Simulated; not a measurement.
`CC#C[SiH2]C` + `N#CC[SeH]` → `C[Se]CC#N` + `CC#C[SiH3]`  (substitution at a C–Si bond)

Calculated with an electronic-structure code (gas phase, PBE0-D4/def2-TZVP geometries, no zero-point term in ΔE). CCSD(T)/CBS adds triple-zeta CCSD(T) − MP2 to the extrapolated MP2 energy (def2 sets, frozen cores). For Se outer-core shells are correlated without core-valence functions, which leaves a few kJ/mol of doubt a bond. Scalar relativity is left out up to krypton. Each species was taken in one conformer, which may not be the lowest.

`CC#C[SiH2]C`:

Cartesian coordinates in Å:
```
C 2.083 1.994 -0.772
C 0.932 1.228 -0.343
C -0.032 0.591 0.015
Si -1.471 -0.386 0.550
C -1.119 -2.214 0.410
H 1.782 2.808 -1.437
H 2.793 1.362 -1.311
H 2.600 2.431 0.085
H -1.793 -0.027 1.958
H -2.637 -0.017 -0.298
H -0.886 -2.482 -0.623
H -1.985 -2.798 0.730
H -0.267 -2.490 1.035
```

`N#CC[SeH]`:

Cartesian coordinates in Å:
```
N 1.346 2.016 0.715
C 0.805 1.023 0.507
C 0.119 -0.218 0.235
Se -1.088 0.038 -1.301
H -0.465 -0.513 1.106
H 0.846 -0.994 -0.003
H -1.563 -1.352 -1.260
```

`C[Se]CC#N`:

Cartesian coordinates in Å:
```
C 0.698 0.623 1.311
Se -0.928 1.120 0.381
C -1.023 -0.447 -0.792
C 0.183 -0.605 -1.571
N 1.168 -0.726 -2.153
H 0.550 -0.291 1.884
H 1.513 0.507 0.597
H 0.923 1.445 1.989
H -1.879 -0.283 -1.447
H -1.204 -1.344 -0.198
```

`CC#C[SiH3]`:

```xyz
10

C     1.026   -1.770   -0.897
C     0.363   -0.623   -0.314
C    -0.192    0.335    0.172
Si   -1.027    1.772    0.898
H     0.314   -2.394   -1.442
H     1.492   -2.384   -0.122
H     1.806   -1.455   -1.594
H    -0.054    2.876    1.098
H    -1.619    1.405    2.209
H    -2.108    2.239   -0.007
```

| species | CCSD(T)/CBS(def2) energy (Eh) |
| --- | --- |
| `CC#C[SiH2]C` | -446.06906 |
| `N#CC[SeH]` | -2533.28529 |
| `C[Se]CC#N` | -2572.55093 |
| `CC#C[SiH3]` | -406.79117 |

Task: Work out ΔE.

Result: ΔE = (-2572.55093) + (-406.79117) − (-446.06906) − (-2533.28529) = 0.01225 Eh = +0.33 eV.

Largest T1 diagnostic among the species: 0.012.

Wall times of runs on species here (7 to 13 atoms): PBE0-D4/def2-TZVP relaxation (4 runs), 20 to 35 s each on 2 to 4 threads; PBE0-D4/def2-TZVP vibrational analysis (2 runs), 93 s to 2.7 min each on 2 threads. They ran on Arm Neoverse V1 or Arm Neoverse V2. The hosts were shared with other jobs. The program was a development build.
